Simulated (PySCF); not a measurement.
In(NCMe)Cl3: computed shieldings and shifts

In(NCMe)Cl3, C2H3Cl3InN, point group C1.

Geometry (Å), atoms numbered from 1 in this order:
```xyz
10

In    0.191    0.042   -2.545
N     0.084    0.014   -0.230
C    -0.013   -0.016    0.917
C    -0.142   -0.056    2.355
H    -1.206   -0.119    2.626
H     0.289    0.856    2.791
H     0.386   -0.936    2.749
Cl    2.516    0.065   -2.823
Cl   -0.999    2.021   -2.913
Cl   -0.981   -1.947   -2.921
```

GIAO calculations in PySCF on the PBE0-D3(BJ)/def2-SVP structure: isolated species, scalar relativity only through the core potential, equivalent atoms averaged; basis pcSseg-1 (def2-TZVP on In).

Q: Give the isotropic shieldings (ppm) with PBE0, wB97X-D.

A: 
```csv
atoms,environment,PBE0,wB97X-D
Cl8/Cl9/Cl10,chlorine bonded to In,957,974
N2,"nitrogen bonded to C, In",21.3,21.5
C3,"carbon bonded to C, N",62.4,61.0
C4,"carbon bonded to C, 3 H",183.5,182.9
H5/H6/H7,hydrogen on a carbon bonded to C,29.01,29.13
HOMO–LUMO gap (eV),–,6.89,10.48
```

Q: And the chemical shifts, against references computed in the same way?

A: 
```tsv
atoms	nucleus, reference	PBE0	wB97X-D
Cl8/Cl9/Cl10	35Cl, HCl	-13	-35
N2	15N, NH3	244.4	242.4
C3	13C, TMS	122.0	123.5
C4	13C, TMS	0.9	1.6
H5/H6/H7	1H, TMS	2.26	2.25
```

Q: Which part of the shielding of Cl8/Cl9/Cl10 depends on the functional?

A: Diamagnetic: PBE0 1148, wB97X-D 1148 ppm; paramagnetic: PBE0 -192, wB97X-D -174 ppm. The diamagnetic part, set mainly by inner electrons, hardly moves; the paramagnetic part goes with low-lying magnetically allowed excitations and carries the spread.

In is described by an effective core potential, so it has no shielding of its own here; spin–orbit effects on the atoms bonded to it, which can be large, are absent, and the values of these neighbours are rough. Experimental scales use liquid or dissolved standards, which lie at an offset from isolated NH3 (liquid NH3: subtract about 20 ppm). Unscaled 15N shifts of sp2 nitrogen come out 20 to 40 ppm too high even then.

Wall times with 10 atoms in the input: PBE0/pcSseg-1 In:def2-TZVP NMR shielding, 36 s; wB97X-D/pcSseg-1 In:def2-TZVP NMR shielding, 38 s. They ran on one thread of Arm Neoverse V1. The times give a sense of scale, and aren't a controlled comparison. The hosts were shared with other jobs, which can slow a run.
